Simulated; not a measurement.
Reactions of CH5NSSi, SMILES `N[SiH]1CS1`.

Program: an electronic-structure code. Geometries: PBE0-D4/def2-TZVP. ΔE: electronic, gas phase. CCSD(T)/CBS adds triple-zeta CCSD(T) − MP2 to the extrapolated MP2 energy (def2 sets, frozen cores). def2 core potentials past Kr. For Ge, I, Se, Zr outer-core shells are correlated without core-valence functions, which leaves a few kJ/mol of doubt a bond. Scalar relativity is left out up to krypton. One conformer a species, not always the lowest.

Problem. Order these by ΔE at CCSD(T)/CBS, lowest first. (An estimate is asked.)
A. `N[SiH]1CS1` + `C[SiH](F)Cl` → `N[Si]1(F)CS1` + `C[SiH2]Cl`
B. `N[SiH]1CS1` + `[OH][Zr]([Cl])([Cl])[I]` → `I[SiH]1CS1` + `[NH2][Zr]([OH])([Cl])[Cl]`
C. `N[SiH]1CS1` + `NB[SiH2][SeH]` → `[SeH][SiH]1CS1` + `NB[SiH2]N`
D. `N[SiH]1CS1` + `C=C(Cl)[SiH2][SiH3]` → `Cl[SiH]1CS1` + `C=C(N)[SiH2][SiH3]`
E. `N[SiH]1CS1` + `[OH][GeH]([F])[SiH3]` → `[SiH3][SiH]1CS1` + `[NH2][GeH]([OH])[F]`

Solution. D (-36.8 kJ/mol), A (+8.3 kJ/mol), C (+24.9 kJ/mol), E (+36.7 kJ/mol), B (+55.4 kJ/mol).

Largest T1 diagnostic: 0.016, for `[NH2][Zr]([OH])([Cl])[Cl]`.

Wall times of runs on species here: PBE0-D4/def2-TZVP vibrational analysis (12 runs), 57 s to 4.6 min each. They ran on 2 to 4 threads of various AMD EPYC, Arm Neoverse and Intel Xeon processors (where recorded), plus one NVIDIA H100 GPU for one of the runs. Some shared hosts and GPUs; development build.
